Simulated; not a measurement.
CH4N, SMILES `C[NH+]` (charge 1, multiplicity 3).

Z-matrix (Å, degrees):
```
C
N 1 1.3620
H 2 1.0265 1 148.31
H 1 1.1051 2 110.20 3 -179.79
H 1 1.1091 4 108.54 2 120.11
H 1 1.1091 4 108.54 5 119.79
```
Charge +1, spin multiplicity 3.

Frozen-core energies in cc-pVDZ from the program at a geometry from B3LYP-D3(BJ)/def2-TZVP; the HF reference has <S^2> = 2.03 and the T1 diagnostic is 0.022.

```json
[
 {"level": "HF", "energy (Ha)": "-94.29303"},
 {"level": "MP2", "energy (Ha)": "-94.53817"},
 {"level": "CCSD", "energy (Ha)": "-94.57476"},
 {"level": "CCSD(T)", "energy (Ha)": "-94.58165"}
]
```

**Question.** Estimate the energies of CCSDT and CCSDT(Q), and give each level's difference from CCSDT(Q).

**Answer.** 
```json
[
 {"level": "MP2", "energy (Ha)": "-94.53817", "difference from CCSDT(Q) (mHa)": "44.69"},
 {"level": "CCSD", "energy (Ha)": "-94.57476", "difference from CCSDT(Q) (mHa)": "8.10"},
 {"level": "CCSD(T)", "energy (Ha)": "-94.58165", "difference from CCSDT(Q) (mHa)": "1.21"},
 {"level": "CCSDT", "energy (Ha)": "-94.58252", "difference from CCSDT(Q) (Ha)": "0.00034"},
 {"level": "CCSDT(Q)", "energy (Ha)": "-94.58286", "difference from CCSDT(Q) (mHa)": "0.00"}
]
```
